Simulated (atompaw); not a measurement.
**Logarithmic derivatives: Ru (Z = 44), PAW (atompaw)**

| Property | Result |
| --- | --- |
| Element | ruthenium |
| Generator | atompaw 4.2.0.5 |
| Type | PAW |
| Functional | LDA (PW92) |
| Relativity | scalar-relativistic |
| Frozen core | [Kr] |
| Valence charge | 8 |
| Reference configuration | 4d7 5s1 5p0 |
| Partial waves | 5s (bound): rc 3.00 bohr; 5s channel at 0.95 Ry: rc 3.00 bohr; 5p (bound, empty): rc 3.00 bohr; 5p channel at 0.75 Ry: rc 3.00 bohr; 4d (bound): rc 2.35 bohr; 4d channel at 1.1 Ry: rc 3.00 bohr |
| Local potential | troulliermartins scheme with l = 3 at 0.5 Ry, radius 2.25 bohr |
| Core correction | smooth core density matched at 2.70 bohr |
| Augmentation charge | sinc compensation charge, radius 2.50 bohr; PAW radius 3.00 bohr; waves and projectors: custom rrkj gramschmidtortho |

The phase is arctan(r·u′/u) with u = r·R(r), unwrapped; energies in Ry, scanned from -2 to 5 Ry. A pole is an energy at which the radial function vanishes at the test radius. The pseudo phase is shifted by a multiple of π to meet the all-electron one at the reference energy, and phase errors are pseudo minus all-electron; the curves can meet again beyond the range given. Levels narrower than the energy grid can be missing from the lists of poles.

```tsv
channel	radius (bohr)	reference energy (Ry)	poles, all-electron	poles, pseudo	unbroken range about the reference energy with phases within 0.05 rad	phase error 1 Ry above the reference energy (rad)
s	3.02	-0.33	1.06	1.06	below 3.2	-0.000
p	3.02	-0.08	2.03	2.03	below 4.2	+0.000
d	3.02	-0.40	-0.21, 3.89	-0.22, 2.33	below 1.4	-0.005
```

Note: ghost state, extra bound levels that the all-electron valence spectrum of the same l lacks: s at -95.2 eV. A true bound ghost makes a file unfit for plane-wave use.

Phases in the d channel:

| E (Ry) | all-electron | pseudo |
| --- | --- | --- |
| -2.00 | 1.335 | 1.329 |
| -1.76 | 1.318 | 1.311 |
| -1.52 | 1.294 | 1.287 |
| -1.28 | 1.262 | 1.253 |
| -1.04 | 1.208 | 1.198 |
| -0.80 | 1.091 | 1.079 |
| -0.56 | 0.523 | 0.506 |
| -0.32 | -1.395 | -1.397 |
| -0.08 | -1.679 | -1.684 |
| 0.16 | -1.784 | -1.791 |
| 0.40 | -1.864 | -1.870 |
| 0.64 | -1.950 | -1.956 |
| 0.88 | -2.068 | -2.071 |
| 1.12 | -2.262 | -2.262 |
| 1.36 | -2.629 | -2.650 |
| 1.60 | -3.276 | -3.420 |
| 1.84 | -3.886 | -4.123 |
| 2.08 | -4.214 | -4.479 |
| 2.32 | -4.386 | -4.706 |
| 2.56 | -4.488 | -4.941 |
| 2.80 | -4.556 | -5.373 |
| 3.04 | -4.605 | -6.380 |
| 3.28 | -4.642 | -7.127 |
| 3.52 | -4.673 | -7.400 |
| 3.76 | -4.699 | -7.529 |
| 4.00 | -4.723 | -7.605 |
| 4.24 | -4.745 | -7.656 |
| 4.48 | -4.766 | -7.693 |
| 4.72 | -4.788 | -7.721 |
| 4.96 | -4.812 | -7.744 |

Timing: the atompaw run behind this needed 2.6 s of wall time on one thread (processor not recorded).
